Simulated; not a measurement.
Values are calculated unless marked as measured or tabulated.
All-electron atom: the uranium ion U4+ in [Rn] 6d2 (not the ground configuration).

Level of theory: Dirac Kohn-Sham, PBE, spin-unpolarised, spherical densities, point nucleus; open shells fill j = l - 1/2 first (a radial shooting solver on a logarithmic mesh with Libxc functionals).

Energy parts (eV):
part                       energy
total                  -764087.58
kinetic                 937864.99
electron-nucleus      -1969566.17
Hartree                 280588.71
exchange-correlation    -12975.11

Orbitals (lengths in bohr, moments of r in powers of bohr; r(max) is where P^2 peaks):
[
 {"orbital": "1s1/2", "occ.": "2", "eigenvalue (eV)": "-115884.2", "<r^2>": "0.0002613", "r(max)": "0.008110", "<r^4>": "1.953e-07"},
 {"orbital": "2s1/2", "occ.": "2", "eigenvalue (eV)": "-21681.97", "<r^2>": "0.003852", "r(max)": "0.04851", "<r^4>": "0.00002653"},
 {"orbital": "2p1/2", "occ.": "2", "eigenvalue (eV)": "-20902.57", "<r^2>": "0.002656", "r(max)": "0.03464", "<r^4>": "0.00001520"},
 {"orbital": "2p3/2", "occ.": "4", "eigenvalue (eV)": "-17072.95", "<r^2>": "0.003822", "r(max)": "0.04358", "<r^4>": "0.00002872"},
 {"orbital": "3s1/2", "occ.": "2", "eigenvalue (eV)": "-5511.201", "<r^2>": "0.02492", "r(max)": "0.1369", "<r^4>": "0.0009441"},
 {"orbital": "3p1/2", "occ.": "2", "eigenvalue (eV)": "-5158.361", "<r^2>": "0.02241", "r(max)": "0.1268", "<r^4>": "0.0008019"},
 {"orbital": "3p3/2", "occ.": "4", "eigenvalue (eV)": "-4275.948", "<r^2>": "0.02853", "r(max)": "0.1446", "<r^4>": "0.001275"},
 {"orbital": "3d3/2", "occ.": "4", "eigenvalue (eV)": "-3719.838", "<r^2>": "0.02141", "r(max)": "0.1112", "<r^4>": "0.0008073"},
 {"orbital": "3d5/2", "occ.": "6", "eigenvalue (eV)": "-3540.961", "<r^2>": "0.02304", "r(max)": "0.1159", "<r^4>": "0.0009219"},
 {"orbital": "4s1/2", "occ.": "2", "eigenvalue (eV)": "-1441.882", "<r^2>": "0.1156", "r(max)": "0.3049", "<r^4>": "0.01918"},
 {"orbital": "4p1/2", "occ.": "2", "eigenvalue (eV)": "-1283.190", "<r^2>": "0.1154", "r(max)": "0.3009", "<r^4>": "0.01956"},
 {"orbital": "4p3/2", "occ.": "4", "eigenvalue (eV)": "-1053.057", "<r^2>": "0.1430", "r(max)": "0.3353", "<r^4>": "0.02983"},
 {"orbital": "4d3/2", "occ.": "4", "eigenvalue (eV)": "-801.1173", "<r^2>": "0.1425", "r(max)": "0.3231", "<r^4>": "0.03134"},
 {"orbital": "4d5/2", "occ.": "6", "eigenvalue (eV)": "-758.8196", "<r^2>": "0.1512", "r(max)": "0.3330", "<r^4>": "0.03522"},
 {"orbital": "4f5/2", "occ.": "6", "eigenvalue (eV)": "-427.9441", "<r^2>": "0.1451", "r(max)": "0.2834", "<r^4>": "0.03764"},
 {"orbital": "4f7/2", "occ.": "8", "eigenvalue (eV)": "-416.9186", "<r^2>": "0.1494", "r(max)": "0.2877", "<r^4>": "0.03983"},
 {"orbital": "5s1/2", "occ.": "2", "eigenvalue (eV)": "-358.8838", "<r^2>": "0.4960", "r(max)": "0.6337", "<r^4>": "0.3442"},
 {"orbital": "5p1/2", "occ.": "2", "eigenvalue (eV)": "-297.2532", "<r^2>": "0.5386", "r(max)": "0.6522", "<r^4>": "0.4128"},
 {"orbital": "5p3/2", "occ.": "4", "eigenvalue (eV)": "-242.3956", "<r^2>": "0.6646", "r(max)": "0.7233", "<r^4>": "0.6283"},
 {"orbital": "5d3/2", "occ.": "4", "eigenvalue (eV)": "-151.9024", "<r^2>": "0.8329", "r(max)": "0.7803", "<r^4>": "1.036"},
 {"orbital": "5d5/2", "occ.": "6", "eigenvalue (eV)": "-143.6072", "<r^2>": "0.8846", "r(max)": "0.8032", "<r^4>": "1.169"},
 {"orbital": "6s1/2", "occ.": "2", "eigenvalue (eV)": "-90.3314", "<r^2>": "2.226", "r(max)": "1.323", "<r^4>": "6.930"},
 {"orbital": "6p1/2", "occ.": "2", "eigenvalue (eV)": "-71.1380", "<r^2>": "2.673", "r(max)": "1.428", "<r^4>": "10.16"},
 {"orbital": "6p3/2", "occ.": "4", "eigenvalue (eV)": "-60.3410", "<r^2>": "3.329", "r(max)": "1.593", "<r^4>": "15.72"},
 {"orbital": "5f5/2", "occ.": "0", "eigenvalue (eV)": "-47.8582", "<r^2>": "1.796", "r(max)": "1.002", "<r^4>": "5.703"},
 {"orbital": "5f7/2", "occ.": "0", "eigenvalue (eV)": "-46.7410", "<r^2>": "1.858", "r(max)": "1.019", "<r^4>": "6.110"},
 {"orbital": "6d3/2", "occ.": "2", "eigenvalue (eV)": "-36.3651", "<r^2>": "5.405", "r(max)": "1.961", "<r^4>": "42.98"},
 {"orbital": "6d5/2", "occ.": "0", "eigenvalue (eV)": "-35.1565", "<r^2>": "5.726", "r(max)": "2.021", "<r^4>": "48.14"},
 {"orbital": "7s1/2", "occ.": "0", "eigenvalue (eV)": "-32.1717", "<r^2>": "9.661", "r(max)": "2.803", "<r^4>": "127.4"},
 {"orbital": "7p1/2", "occ.": "0", "eigenvalue (eV)": "-26.5459", "<r^2>": "12.13", "r(max)": "3.146", "<r^4>": "201.0"},
 {"orbital": "7p3/2", "occ.": "0", "eigenvalue (eV)": "-24.0563", "<r^2>": "14.41", "r(max)": "3.464", "<r^4>": "281.5"}
]

The highest occupied level is 6d3/2 at -36.365 eV. The configuration is held as typed, so some empty levels lie below it. Summed over all electrons, <r^2> = 52.33 bohr^2, which gives a Langevin (diamagnetic) susceptibility term of -41.4 x 10^-6 cm^3/mol.

Time and hardware: the calculation behind this took 0.31 s of wall time on one thread of Arm Neoverse N1. The host was shared with other jobs.
